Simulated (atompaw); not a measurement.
## PBE PAW (atompaw) dataset for mendelevium (Md), scalar-relativistic all-electron reference.

```json
{
 "Element": "mendelevium",
 "Generator": "atompaw 4.2.0.5",
 "Type": "PAW",
 "Functional": "PBE",
 "Relativity": "scalar-relativistic",
 "Frozen core": "[Xe] 4f14 5d10",
 "Valence charge": "23",
 "Reference configuration": "5f13 6s2 6p6 6d0 7s1.75 7p0 (charge +0.25)",
 "Partial waves": "6s (bound): rc 2.15 bohr; 7s (bound): rc 3.00 bohr; 6p (bound): rc 2.90 bohr; 7p (bound, empty): rc 3.00 bohr; 6d (bound, empty): rc 3.00 bohr; 6d channel at 3.7 Ry: rc 3.00 bohr; 5f (bound): rc 1.50 bohr; 5f channel at 4.65 Ry: rc 1.50 bohr",
 "Local potential": "bessel scheme, radius 2.45 bohr",
 "Core correction": "smooth core density matched at 2.35 bohr",
 "Augmentation charge": "besselshape compensation charge, radius 2.95 bohr; PAW radius 3.00 bohr; waves and projectors: custom rrkj gramschmidtortho"
}
```

Poles of the logarithmic derivatives, all-electron (AE) and pseudo (PS). s: poles at -4.6, 1.7 (AE) and -4.6, 1.5 (PS) Ry. p: poles at -1.9, 3.5 (AE) and -1.9, 2.7 (PS) Ry. d: poles at 0.8 (AE) and 0.8 (PS) Ry. f: poles at -0.5, 3.7 (AE) and -0.5, 3.7 (PS) Ry. Test radius 3.01 bohr.

- Cutoffs needed: 90 Ry and 140 Ry (the cutoffs (Ry, on a coarse ladder) from which the occupation-weighted sum of valence levels, in a spherical-Bessel basis at the reference potential, stays within 10 and 1 mRy of its value at 400 Ry)
- Ghost test: no extra level below or beside the all-electron valence levels (s, p, d, f tested) (spherical-Bessel basis up to 400 Ry, 20 bohr box)
- Lowest eigenvalue of the overlap operator: 0.09 (p channel)
- Overlap eigenvalues printed by atompaw (projector basis): 0.253, 0.303, 0.747, 1.69, 8.2, 12, 12.7, 18.8
- Share of each valence orbital outside the PAW sphere: 6s 0 %, 7s 67 %, 6p 2 %, 7p 94 %, 6d 58 %, 5f 1 %

Time and hardware: the atompaw run behind this needed 9.6 s on one thread (processor not recorded).
